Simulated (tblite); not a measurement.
C7H12FN.
SMILES with atom numbers: `[CH3:1][N:2](/[CH:3]=[CH:4]\[F:5])[CH:6]1[CH2:7][CH2:8][CH2:9]1` (hydrogens: H10, H11, H12 on C1; H13 on C3; H14 on C4; H15 on C6; H16, H17 on C7; H18, H19 on C8; H20, H21 on C9)

The geometry is computed with GFN2-xTB (gas phase).

**Question.** Give the optimised bond lengths and angles.

**Answer.** 
| bond | length (Å) |
| --- | --- |
| C1–N2 | 1.444 |
| N2–C3 | 1.364 |
| C3=C4 | 1.334 |
| C4–F5 | 1.363 |
| N2–C6 | 1.431 |
| C6–C7, C6–C9 | 1.547 |
| C7–C8, C8–C9 | 1.537 |
| C1–H10, C1–H11, C1–H12 | 1.091 |
| C3–H13 | 1.081 |
| C4–H14 | 1.076 |
| C6–H15 | 1.091 |
| C7–H16, C9–H20 | 1.087 |
| C7–H17, C9–H21 | 1.088 |
| C8–H18 | 1.088 |
| C8–H19 | 1.088 |

Bonds in one row agree within 0.01 Å and their mean is given. A selection of angles:
| angle | degrees |
| --- | --- |
| N2–C1–H10 | 110.7 |
| N2–C1–H11 | 109.9 |
| H10–C1–H11 | 108.7 |
| H10–C1–H12 | 108.0 |
| C1–N2–C3 | 119.5 |
| C1–N2–C6 | 119.9 |
| C3–N2–C6 | 120.6 |
| N2–C3–C4 | 129.8 |
| N2–C3–H13 | 114.9 |
| C4–C3–H13 | 115.3 |
| C3–C4–F5 | 125.2 |
| C3–C4–H14 | 123.3 |
| F5–C4–H14 | 111.5 |
| N2–C6–C7 | 118.4 |
| N2–C6–H15 | 107.8 |
| C7–C6–C9 | 89.3 |
| C7–C6–H15 | 111.1 |
| C6–C7–C8 | 89.5 |
| C6–C7–H16 | 113.0 |
| C6–C7–H17 | 115.3 |
| C8–C7–H16 | 113.4 |
| C8–C7–H17 | 116.1 |
| H16–C7–H17 | 108.6 |
| C7–C8–C9 | 90.1 |
| C7–C8–H18 | 113.1 |
| C7–C8–H19 | 115.6 |
| H18–C8–H19 | 108.7 |

Torsions: C1–N2–C3–C4 -1° (synperiplanar); N2–C3–C4–F5 0° (synperiplanar); C1–N2–C6–C7 -53° (synclinal); N2–C6–C7–C8 132° (anticlinal); C6–C7–C8–C9 -10° (synperiplanar); C7–C8–C9–C6 10° (synperiplanar); N2–C6–C9–C8 -132° (anticlinal).

The C–C distances run from 1.334 Å (C3=C4, drawn double) to 1.548 Å (C6–C7, drawn single), a spread of 0.214 Å. The 4-membered ring C6–C7–C8–C9 has internal angles of 89.3° to 90.1°; it is slightly puckered (a soft mode that the optimisation may not have finished), 0.07 Å rms from its mean plane, widest ring torsion 10°. Of the pairs four or more bonds apart, H13···H15 is among the closest relative to their van der Waals radii: 2.11 Å, 88 % of the sum of Bondi's values. The C–N distances run from 1.364 Å (N2–C3, drawn single) to 1.444 Å (C1–N2, drawn single), a spread of 0.080 Å. N2 (enamine nitrogen) is planar (angles 120.6°, 119.9° and 119.5°, sum 360.0°, 0.01 Å off the plane of its three neighbours).

Point group: Cs (every atom within 0.08 Å of its image). GFN2-xTB frequencies show an imaginary mode (29i cm⁻¹), so the point is no minimum at that level. 3 starts were optimised and ended at 0.00, 0.31 and 2.79 kcal/mol (GFN2-xTB); the lowest of these is shown.

On one thread, Intel Xeon at 2.50 GHz (x86_64), no GPU (shared host), this took 3.3 s wall, 3.0 s CPU. This is the geometry optimisation.
